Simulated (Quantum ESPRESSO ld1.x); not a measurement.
Input file for ld1.x (Quantum ESPRESSO 7.5):

```
 &input
    zed=86.0,
    iswitch=1,
    rel=1,
    lsd=1,
    dft='SLA-VWN',
    config='[Xe] 4f14 5d8 6s2 6p5 7p2',
    verbosity='high',
    prefix='ld1',
    max_out_wfc=37,
    file_charge='ld1.rho',
 /
```

Command: `OMP_NUM_THREADS=1 ld1.x < ld1.in > ld1.out`

Output:

```
     Program LD1 v.7.5 starts

     --------------------------- All-electron run ----------------------------

     scalar relativistic calculation

     atomic number is 86.00
     dft =SLA-VWN   lsd =1 sic =0 latt =0  beta=0.20 tr2=1.0E-14
     Exchange-correlation= SLA-VWN
                           (   1   2   0   0   0   0   0)
     mesh =2133 r(mesh) =  99.64887 a.u. xmin = -8.00 dx = 0.00800
     1 Ry =  13.60569312 eV, c = 137.03599908

     n l     nl                  e(Ry)          e(Ha)          e(eV)
     1 0     1S 1( 1.00)   -7247.890234814   -3623.945117407 -98612.5703240
     2 0     2S 1( 1.00)   -1322.064556223    -661.032278112 -17987.6046408
     2 1     2P 1( 3.00)   -1121.410522075    -560.705261037 -15257.5674282
     3 0     3S 1( 1.00)    -326.157350754    -163.078675377  -4437.5968242
     3 1     3P 1( 3.00)    -269.452850578    -134.726425289  -3666.0927961
     4 0     4S 1( 1.00)     -79.639157064     -39.819578532  -1083.5459316
     4 1     4P 1( 3.00)     -61.073142539     -30.536571270   -830.9424354
     3 2     3D 1( 5.00)    -215.174584017    -107.587292009  -2927.5993580
     5 0     5S 1( 1.00)     -17.303194146      -8.651597073   -235.4219496
     5 1     5P 1( 3.00)     -11.802786775      -5.901393387   -160.5850949
     4 2     4D 1( 5.00)     -40.713836404     -20.356918202   -553.9399640
     4 3     4F 1( 7.00)     -18.504384050      -9.252192025   -251.7649708
     5 2     5D 1( 5.00)      -5.667647163      -2.833823582    -77.1122680
     6 0     6S 1( 1.00)      -3.323159713      -1.661579856    -45.2138913
     6 1     6P 1( 3.00)      -2.002873862      -1.001436931    -27.2504871
     7 1     7P 1( 2.00)      -0.504279224      -0.252139612     -6.8610684
     1 0     1S 2( 1.00)   -7247.885876675   -3623.942938337 -98612.5110285
     2 0     2S 2( 1.00)   -1322.040748000    -661.020374000 -17987.2807134
     2 1     2P 2( 3.00)   -1121.388916571    -560.694458285 -15257.2734704
     3 0     3S 2( 1.00)    -326.142940430    -163.071470215  -4437.4007617
     3 1     3P 2( 3.00)    -269.437611291    -134.718805646  -3665.8854550
     4 0     4S 2( 1.00)     -79.613065391     -39.806532696  -1083.1909363
     4 1     4P 2( 3.00)     -61.046672316     -30.523336158   -830.5822897
     3 2     3D 2( 5.00)    -215.154722767    -107.577361383  -2927.3291319
     5 0     5S 2( 1.00)     -17.186176428      -8.593088214   -233.8298424
     5 1     5P 2( 3.00)     -11.672316462      -5.836158231   -158.8099558
     4 2     4D 2( 5.00)     -40.683369326     -20.341684663   -553.5254383
     4 3     4F 2( 7.00)     -18.469898938      -9.234949469   -251.2957770
     5 2     5D 2( 3.00)      -5.531625659      -2.765812829    -75.2616012
     6 0     6S 2( 1.00)      -3.224721929      -1.612360965    -43.8745770
     6 1     6P 2( 2.00)      -1.921028473      -0.960514237    -26.1369239
     7 1     7P 2( 0.00)      -0.431368890      -0.215684445     -5.8690727

     final scf error:  6.4E-15 reached in  27 iterations

     Etot =  -47079.089782 Ry,  -23539.544891 Ha, -640543.648078 eV
     Total magnetization:    5.00 Bohr mag.

     Ekin =   54020.355226 Ry,   27010.177613 Ha,  734984.375601 eV
     Encl = -117985.326863 Ry,  -58992.663432 Ha,-1605272.150318 eV
     Eh   =   17697.685560 Ry,    8848.842780 Ha,  240789.278712 eV
     Exc  =    -811.803704 Ry,    -405.901852 Ha,  -11045.152072 eV

     normalization and overlap integrals

     s(1S/1S) =  1.000000  <r> =   0.0150  <r2> =    0.0003  r(max) =   0.0091
     s(1S/2S) = -0.045814
     s(1S/3S) = -0.020083
     s(1S/4S) = -0.010090
     s(1S/5S) = -0.004871
     s(1S/6S) = -0.002155
     s(2S/2S) =  1.000000  <r> =   0.0633  <r2> =    0.0048  r(max) =   0.0536
     s(2S/3S) = -0.013078
     s(2S/4S) = -0.006253
     s(2S/5S) = -0.002985
     s(2S/6S) = -0.001318
     s(2P/2P) =  1.000000  <r> =   0.0580  <r2> =    0.0041  r(max) =   0.0449
     s(2P/3P) = -0.010040
     s(2P/4P) = -0.004562
     s(2P/5P) = -0.002068
     s(2P/6P) = -0.000836
     s(2P/7P) = -0.000329
     s(3S/3S) =  1.000000  <r> =   0.1632  <r2> =    0.0305  r(max) =   0.1504
     s(3S/4S) = -0.004608
     s(3S/5S) = -0.002118
     s(3S/6S) = -0.000928
     s(3P/3P) =  1.000000  <r> =   0.1660  <r2> =    0.0320  r(max) =   0.1516
     s(3P/4P) = -0.003826
     s(3P/5P) = -0.001670
     s(3P/6P) = -0.000671
     s(3P/7P) = -0.000264
     s(4S/4S) =  1.000000  <r> =   0.3567  <r2> =    0.1436  r(max) =   0.3374
     s(4S/5S) = -0.001523
     s(4S/6S) = -0.000652
     s(4P/4P) =  1.000000  <r> =   0.3819  <r2> =    0.1656  r(max) =   0.3569
     s(4P/5P) = -0.001224
     s(4P/6P) = -0.000481
     s(4P/7P) = -0.000189
     s(3D/3D) =  1.000000  <r> =   0.1506  <r2> =    0.0265  r(max) =   0.1241
     s(3D/4D) = -0.002810
     s(3D/5D) = -0.001059
     s(5S/5S) =  1.000000  <r> =   0.7641  <r2> =    0.6526  r(max) =   0.7158
     s(5S/6S) = -0.000411
     s(5P/5P) =  1.000000  <r> =   0.8612  <r2> =    0.8326  r(max) =   0.7943
     s(5P/6P) = -0.000295
     s(5P/7P) = -0.000114
     s(4D/4D) =  1.000000  <r> =   0.3988  <r2> =    0.1833  r(max) =   0.3626
     s(4D/5D) = -0.000859
     s(4F/4F) =  1.000000  <r> =   0.4067  <r2> =    0.1958  r(max) =   0.3191
     s(5D/5D) =  1.000000  <r> =   1.0405  <r2> =    1.2317  r(max) =   0.9246
     s(6S/6S) =  1.000000  <r> =   1.7058  <r2> =    3.2464  r(max) =   1.5678
     s(6P/6P) =  1.000000  <r> =   2.0719  <r2> =    4.8152  r(max) =   1.8546
     s(6P/7P) = -0.000058
     s(7P/7P) =  1.000000  <r> =   5.0448  <r2> =   28.2274  r(max) =   4.6537
     s(1S/1S) =  1.000000  <r> =   0.0150  <r2> =    0.0003  r(max) =   0.0091
     s(1S/2S) = -0.045815
     s(1S/3S) = -0.020083
     s(1S/4S) = -0.010090
     s(1S/5S) = -0.004881
     s(1S/6S) = -0.002139
     s(2S/2S) =  1.000000  <r> =   0.0633  <r2> =    0.0048  r(max) =   0.0536
     s(2S/3S) = -0.013078
     s(2S/4S) = -0.006252
     s(2S/5S) = -0.002991
     s(2S/6S) = -0.001308
     s(2P/2P) =  1.000000  <r> =   0.0580  <r2> =    0.0041  r(max) =   0.0449
     s(2P/3P) = -0.010040
     s(2P/4P) = -0.004562
     s(2P/5P) = -0.002071
     s(2P/6P) = -0.000828
     s(2P/7P) = -0.000317
     s(3S/3S) =  1.000000  <r> =   0.1632  <r2> =    0.0305  r(max) =   0.1504
     s(3S/4S) = -0.004608
     s(3S/5S) = -0.002122
     s(3S/6S) = -0.000921
     s(3P/3P) =  1.000000  <r> =   0.1660  <r2> =    0.0320  r(max) =   0.1516
     s(3P/4P) = -0.003826
     s(3P/5P) = -0.001673
     s(3P/6P) = -0.000664
     s(3P/7P) = -0.000254
     s(4S/4S) =  1.000000  <r> =   0.3567  <r2> =    0.1436  r(max) =   0.3374
     s(4S/5S) = -0.001526
     s(4S/6S) = -0.000647
     s(4P/4P) =  1.000000  <r> =   0.3818  <r2> =    0.1655  r(max) =   0.3569
     s(4P/5P) = -0.001226
     s(4P/6P) = -0.000476
     s(4P/7P) = -0.000182
     s(3D/3D) =  1.000000  <r> =   0.1506  <r2> =    0.0265  r(max) =   0.1241
     s(3D/4D) = -0.002810
     s(3D/5D) = -0.001059
     s(5S/5S) =  1.000000  <r> =   0.7632  <r2> =    0.6512  r(max) =   0.7158
     s(5S/6S) = -0.000409
     s(5P/5P) =  1.000000  <r> =   0.8604  <r2> =    0.8314  r(max) =   0.7943
     s(5P/6P) = -0.000293
     s(5P/7P) = -0.000110
     s(4D/4D) =  1.000000  <r> =   0.3987  <r2> =    0.1832  r(max) =   0.3626
     s(4D/5D) = -0.000859
     s(4F/4F) =  1.000000  <r> =   0.4063  <r2> =    0.1953  r(max) =   0.3191
     s(5D/5D) =  1.000000  <r> =   1.0413  <r2> =    1.2343  r(max) =   0.9246
     s(6S/6S) =  1.000000  <r> =   1.7138  <r2> =    3.2773  r(max) =   1.5678
     s(6P/6P) =  1.000000  <r> =   2.0833  <r2> =    4.8652  r(max) =   1.8695
     s(6P/7P) = -0.000055
     s(7P/7P) =  1.000000  <r> =   5.2296  <r2> =   30.5028  r(max) =   4.7287

     ------------------------ End of All-electron run ------------------------
```

Run on one thread of a shared host, so times are rough (Intel(R) Xeon(R) Processor @ 2.60GHz): 0.95 s of CPU time, 0.98 s wall, 27 iterations on 2133 mesh points.
